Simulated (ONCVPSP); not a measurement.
Logarithmic derivatives: Gd, ONCV

* Element: Gd (Z = 64)
* Generator: ONCVPSP 4.0.1
* Type: optimised norm-conserving Vanderbilt (ONCV)
* Functional: LDA (Perdew-Zunger)
* Relativity: fully relativistic
* Frozen core: [Kr] 4d10
* Valence charge: 18
* Reference configuration: 4f7 5s2 5p6 5d1 6s0.5 (charge +1.5)
* Partial waves: 5s+6s: rc 2.20 bohr, ncon 4, nbas 8, qcut 7.1 1/bohr, 2 projectors; 5p: rc 2.15 bohr, ncon 4, nbas 9, qcut 6.4 1/bohr, 2 projectors, debl 1.6 Ha; 5d: rc 2.95 bohr, ncon 4, nbas 8, qcut 5.3 1/bohr, 2 projectors, debl 2.5 Ha; 4f: rc 1.20 bohr, ncon 4, nbas 9, qcut 13 1/bohr, local
* Local potential: the f channel
* Core correction: Teter function, fcfact 3.75, rcfact 1.6

Open shells are filled in proportion to 2j + 1.

The phase is arctan(r·R′/R) of the radial function R(r), unwrapped; energies in Ha, scanned from -4 to 5 Ha. A pole is an energy at which the radial function vanishes at the test radius. The pseudo phase is shifted by a multiple of π to meet the all-electron one at the reference energy, and phase errors are pseudo minus all-electron; the curves can meet again beyond the range given. Levels narrower than the energy grid can be missing from the lists of poles. Where the grid stepped over a known ghost or core level, its pole and its step of π were put in at the level’s energy.

| channel | radius (bohr) | reference energy (Ha) | poles, all-electron | poles, pseudo | unbroken range about the reference energy with phases within 0.05 rad | phase error 1 Ha above the reference energy (rad) |
| --- | --- | --- | --- | --- | --- | --- |
| s | 2.23 | -0.45 | -1.99, 3.24 | -1.99, 3.17 | below 4.7 | -0.001 |
| p3/2 | 2.18 | -1.32 | -0.81, 4.80 | -0.81, 4.69 | the whole range | -0.000 |
| p1/2 | 2.18 | -1.49 | -1.08, 4.40 | -3.53, -1.08, 4.33 | above -3.5 | -0.000 |
| d5/2 | 2.99 | -0.43 | -0.12, 2.47 | -0.12, 2.47 | below 4.0 | -0.000 |
| d3/2 | 2.99 | -0.45 | -0.15, 2.42 | -0.15, 2.42 | below 4.0 | +0.001 |
| f7/2 | 1.22 | -0.68 | 0.24 | 0.39 | -1.3 to 0.6 | +0.032 |
| f5/2 | 1.22 | -0.71 | 0.19 | 0.39 | -1.1 to 0.4 | +0.043 |

Note: ghosts flagged at negative energy: s at -449.4 eV, p3/2 at -123.0 eV, p1/2 at -96.0 eV; GHOST(+) flagged for d5/2 at 137.2 eV, d3/2 at 168.9 eV. A true bound ghost makes a file unfit for plane-wave use. The potential misses its own reference levels by up to 0.4 eV.

Phases in the f5/2 channel:

```tsv
E (Ha)	all-electron	pseudo
-3.98	1.127	1.173
-3.50	1.069	1.125
-3.02	0.984	1.054
-2.54	0.845	0.937
-2.06	0.581	0.708
-1.58	0.020	0.169
-1.10	-0.765	-0.714
-0.62	-1.237	-1.223
-0.14	-1.469	-1.443
0.34	-1.607	-1.562
0.82	-1.710	-1.639
1.30	-1.800	-1.696
1.78	-1.891	-1.744
2.26	-1.999	-1.788
2.74	-2.140	-1.831
3.22	-2.343	-1.876
3.70	-2.654	-1.926
4.18	-3.091	-1.984
4.66	-3.550	-2.053
```

Cost: the ONCVPSP run behind this needed 11 s of wall time on one thread (processor not recorded).
